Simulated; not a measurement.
Reaction (substitution at a C–O bond): `COC(O)(O)S` + `[Cl][InH][SeH]` → `C[Se][InH][Cl]` + `OC(O)(O)S`

Program: an electronic-structure code. Geometries: PBE0-D4/def2-TZVP. ΔE: electronic, gas phase. CCSD(T)/CBS is the MP2 limit (def2-TZVPP, def2-QZVPP) plus CCSD(T) − MP2 in def2-TZVPP, frozen cores. DFT in def2-TZVPP. HSE06 is defined as in plane-wave codes. Elements past krypton have def2 core potentials. For In, Se outer-core shells are correlated without core-valence functions, which leaves a few kJ/mol of doubt a bond. Scalar relativity is left out up to krypton. One conformer a species, not always the lowest.

**Question.** Is it downhill or uphill in electronic energy at CCSD(T)/CBS, and by how much? (Best estimate.)

**Answer.** The program gave: Downhill: ΔE = -42.0 kJ/mol.

**Question.** What do these levels give: BHLYP-D4, B2PLYP, PBE, HSE06, RPA@PBE/def2-TZVPP, CCSD(T)/def2-TZVPP? (Best estimate.)

**Answer.** The calculation gave: BHLYP-D4 -35.9, B2PLYP -38.5, PBE -41.4, HSE06 -40.5, RPA@PBE/def2-TZVPP -34.7, CCSD(T)/def2-TZVPP -38.9 kJ/mol.

Largest T1 diagnostic among the species: 0.012.

In def2-TZVPP, CCSD(T) changes the Hartree–Fock value by −10.7 kJ/mol (the triples alone add −1.3 kJ/mol) and MP2 changes it by −17.7 kJ/mol. From BLYP to BHLYP (50 % exact exchange), in def2-TZVPP and without D4, ΔE moves by +4.0 kJ/mol. At CCSD(T), def2-SVP lies +22.7 kJ/mol from the extrapolated value and def2-TZVPP +3.2 kJ/mol.

Wall times of runs on species here (5 to 12 atoms): PBE0-D4/def2-TZVPP single point (4 runs), 2.3 to 4.8 s each; CCSD(T)/def2-SVP single point (4 runs), 3.5 to 9.5 s each; PBE0-D4/def2-TZVP relaxation (4 runs), 24 to 46 s each; CCSD(T)/def2-TZVPP single point (4 runs), 74 s to 4 min each. They ran on 2 to 4 threads of Arm Neoverse V1 or Intel Xeon at 2.8 GHz (where recorded). Some hosts were shared with other jobs. The program was a development build.
